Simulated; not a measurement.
Reaction (ligand exchange at the Si–C bond): `CC[SiH2]CS` + H–F → `CC[SiH2]F` + CH₃SH

Program: an electronic-structure code. Geometries: PBE0-D4/def2-TZVP. ΔE: electronic, gas phase. CCSD(T)/CBS is the MP2 limit (def2-TZVPP, def2-QZVPP) plus CCSD(T) − MP2 in def2-TZVPP, frozen cores. This one scheme is used for every species. DFT in def2-TZVPP. B3LYP here is the variant with VWN-RPA as its local correlation; programs differ in this. Each species was taken in one conformer, which may not be the lowest.

| level | ΔE (eV) |
| --- | --- |
| ωB97M-V | -1.46 |
| r2SCAN | -1.51 |
| PBE0 | -1.45 |
| B3LYP | -1.65 |
| SCS-MP2/def2-TZVPP | -1.49 |
| CCSD(T)/def2-TZVPP | -1.41 |
| HF/def2-QZVPP | -1.83 |
| MP2/def2-QZVPP | -1.39 |

(1) What does CCSD(T)/CBS give? (Estimate.)

Largest T1 diagnostic among the species: 0.010.

## Answers

(1) Computed: -1.40 eV. The listed levels differ from it by -0.06, -0.11, -0.05, -0.25, -0.09, -0.01, -0.43, 0.01 eV.

In def2-TZVPP, CCSD(T) changes the Hartree–Fock value by +0.40 eV (the triples alone add +0.06 eV) and MP2 changes it by +0.43 eV. The D4 term adds +0.17 eV with B3LYP and +0.10 eV with PBE0; it sums over pairs of atoms, weighted by their polarisabilities, and B3LYP, whose exchange is more repulsive, gets the larger term.

CCSD(T)/CBS has its own doubt, a few kJ/mol and more with outer-core shells, so smaller differences from it don't rank the levels.

Wall times of runs on species here (2 to 11 atoms): B97M-V/def2-TZVPP single point (3 runs), 0.45 to 8.5 s each on 2 to 4 threads; CCSD(T)/def2-QZVPP single point (3 runs), 0.75 to 43 s each on 2 to 4 threads, plus one NVIDIA H100 GPU for one of the runs. They ran on AMD EPYC 7R13 or Intel Xeon 6975P-C (where recorded). Some hosts and some GPUs were shared with other jobs. The program was a development build.
